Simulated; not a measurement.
## What each rung costs, and what it gives

Saddle point of CH6BrFSi, singlet (CH₅BrSi ([CH3][SiH2][Br]) + HF → CH₅FSi ([CH3][SiH2][F]) + HBr; bonds formed: Si1–F7, Br2–H6; bonds broken: Si1–Br2, H6–F7), PBE0-D4/def2-TZVP structure:

Si1  (-0.368, -0.633, 0.178)
Br2  (1.908, -1.061, -1.073)
H3  (-0.865, -1.718, -0.697)
H4  (-1.133, -0.823, 1.439)
C5  (-0.584, 1.102, -0.429)
H6  (1.829, -0.706, 0.735)
F7  (1.127, -0.540, 1.466)
H8  (-1.636, 1.383, -0.314)
H9  (0.015, 1.792, 0.169)
H10  (-0.292, 1.203, -1.474)
(Å)

Barriers are electronic and count from the start structure reached by relaxing down the imaginary mode.

Computed with an electronic-structure code (basis: as named in each row); correlated methods freeze the cores. Filled d shells of the heavier atoms are correlated. The def2 sets are not built for correlating such inner shells, so the correlated values are less sure here. B3LYP uses VWN-RPA correlation. Extrapolation: Hartree–Fock as exp(−7.88 √X), correlation as X^−2.97.

Times are rough, for one single point on 8 threads of a shared host (Arm Neoverse V2).

The estimate by CCSD(T) at an estimated basis limit (MP2 extrapolated from triple and quadruple zeta, plus CCSD(T) − MP2 in triple zeta) is 1.325 eV.

| method | basis | time (s) | barrier (eV) | method less estimate |
| --- | --- | --- | --- | --- |
| HF | STO-3G | under 1 | 1.761 | 0.436 |
| PBE-D4 | STO-3G | under 1 | -0.091 | -1.416 |
| SPW92 | def2-SVP | under 1 | 0.604 | -0.721 |
| PBE-D4 | def2-SVP | under 1 | 0.876 | -0.449 |
| B3LYP-D4 | 6-31G | under 1 | 0.997 | -0.328 |
| PBE0-D4 | def2-SVP | under 1 | 1.074 | -0.251 |
| SPW92 | def2-TZVPP | under 1 | 0.798 | -0.527 |
| PBE-D4 | def2-TZVPP | 1 | 1.057 | -0.268 |
| BLYP-D4 | def2-TZVPP | 1 | 1.127 | -0.198 |
| B3LYP-D4 | def2-TZVPP | 1 | 1.235 | -0.090 |
| BHLYP-D4 | def2-TZVPP | 1 | 1.384 | 0.059 |
| CAM-B3LYP-D4 | def2-TZVPP | 2 | 1.240 | -0.085 |
| PBE0-D4 | def2-TZVPP | 2 | 1.206 | -0.119 |
| r2SCAN-D4 | def2-TZVPP | 2 | 1.123 | -0.202 |
| wB97M-V | def2-SVP | 2 | 1.039 | -0.286 |
| r2SCAN0-D4 | def2-TZVPP | 2 | 1.231 | -0.094 |
| RPA on PBE | def2-TZVPP | 2 | 1.314 | -0.011 |
| B2PLYP | def2-TZVPP | 3 | 1.288 | -0.037 |
| PBE-QIDH | def2-TZVPP | 3 | 1.305 | -0.020 |
| CCSD(T) | def2-SVP | 3 | 1.371 | 0.046 |
| wB97X-V | def2-TZVPP | 4 | 1.268 | -0.057 |
| B97M-V | def2-TZVPP | 4 | 1.256 | -0.069 |
| wB97M-V | def2-TZVPP | 4 | 1.197 | -0.128 |
| MP2 | def2-QZVPP | 10 | 1.301 | -0.024 |
| CCSD(T) | def2-TZVPP | 78 | 1.347 | 0.022 |

All methods are single points on the PBE0-D4 structures; a negative value means that the method puts the saddle structure below the start.

The T1 diagnostic stays at or below 0.010.

Labels in which every atom is bracketed show which atoms are joined, not bond orders.
